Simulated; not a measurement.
H$_{2}$Sb, doublet, geometry from GFN2-xTB (core potentials on Sb).

The program was given this input:
Input:
```yaml
crystal:
  periodic: [false, false, false]
  atoms:
    - {symbol: Sb, position_ang: [0.00098420, 0.04681111, 0.00217340]}
    - {symbol: H, position_ang: [-1.20948095, -1.16980988, -0.03328061]}
    - {symbol: H, position_ang: [1.15928692, -1.21755688, -0.07756283]}
basis:
  gaussian:
    orbitals: def2-SVP
hamiltonian:
  xc: hf
magnetization: {spin_polarized: true, initial_magnetization: 1}
```

### Question
What does this run give for the total energy, <S^2>, number of basis functions?

### Answer

The total energy is -240.393801 Ha. The <S^2> is 0.764 and the number of basis functions is 36.
